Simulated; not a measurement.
At III, configuration [Hg] 6p3.

Calculated with a radial shooting solver on a logarithmic mesh with Libxc functionals: non-relativistic Kohn-Sham, r2SCAN, spin-polarised, spherical densities, point nucleus; open shells are filled with parallel spins first (spin-orbit coupling, left out, can overturn this in heavy ions); meta-GGA in the generalised Kohn-Sham scheme; relativity is left out, which matters for an element this heavy.

Energy parts (eV):
part                       energy
total                  -578794.69
kinetic                 578667.91
electron-nucleus      -1374426.66
Hartree                 227419.22
exchange-correlation    -10455.16

Orbitals (lengths in bohr, moments of r in powers of bohr; r(90%) holds 90 % of the orbital's charge):
| orbital | occ. | eigenvalue (eV) | <r^2> | r(90%) |
|---|---|---|---|---|
| 1s up | 1 | -85266.23 | 0.0004235 | 0.0316 |
| 1s down | 1 | -85266.13 | 0.0004235 | 0.0316 |
| 2s up | 1 | -14542.46 | 0.006545 | 0.114 |
| 2s down | 1 | -14542.45 | 0.006545 | 0.114 |
| 2p up | 3 | -14019.72 | 0.004819 | 0.102 |
| 2p down | 3 | -14019.66 | 0.004819 | 0.102 |
| 3s up | 1 | -3552.598 | 0.03994 | 0.273 |
| 3s down | 1 | -3552.578 | 0.03994 | 0.273 |
| 3p up | 3 | -3302.262 | 0.03663 | 0.265 |
| 3p down | 3 | -3302.217 | 0.03663 | 0.265 |
| 3d up | 5 | -2835.641 | 0.02800 | 0.239 |
| 3d down | 5 | -2835.591 | 0.02800 | 0.239 |
| 4s up | 1 | -843.4167 | 0.1853 | 0.579 |
| 4s down | 1 | -843.3369 | 0.1853 | 0.579 |
| 4p up | 3 | -730.8896 | 0.1882 | 0.588 |
| 4p down | 3 | -730.7967 | 0.1882 | 0.588 |
| 4d up | 5 | -522.9363 | 0.1926 | 0.606 |
| 4d down | 5 | -522.8333 | 0.1925 | 0.606 |
| 4f up | 7 | -240.0386 | 0.1984 | 0.641 |
| 4f down | 7 | -239.9255 | 0.1983 | 0.641 |
| 5s up | 1 | -170.7892 | 0.8679 | 1.25 |
| 5s down | 1 | -170.5501 | 0.8689 | 1.25 |
| 5p up | 3 | -130.9592 | 0.9816 | 1.34 |
| 5p down | 3 | -130.7466 | 0.9806 | 1.34 |
| 5d up | 5 | -64.3557 | 1.401 | 1.64 |
| 5d down | 5 | -63.9932 | 1.375 | 1.62 |
| 6s up | 1 | -33.7231 | 5.013 | 3.02 |
| 6s down | 1 | -30.5163 | 4.931 | 3.00 |
| 6p up | 3 | -24.2082 | 6.443 | 3.44 |
| 6p down | 0 | -20.8015 | 6.323 | 3.41 |

The highest occupied level is 6p up at -24.208 eV. Summed over all electrons, <r^2> = 57.60 bohr^2, which gives a Langevin (diamagnetic) susceptibility term of -45.6 x 10^-6 cm^3/mol. For comparison, the ionisation energy in NIST's Atomic Spectra Database is 26.58 eV (semi-empirical). In exact Kohn-Sham theory the highest level is minus the ionisation energy, but local and semilocal functionals leave it too shallow, through self-interaction and a potential that decays too fast; potentials with the right tail come closer. The electron density at the nucleus is 4.419e+05 e/bohr^3. Virial ratio -V/T = 2.00022.

The run behind this took 0.35 s of wall time on one thread (processor not recorded).
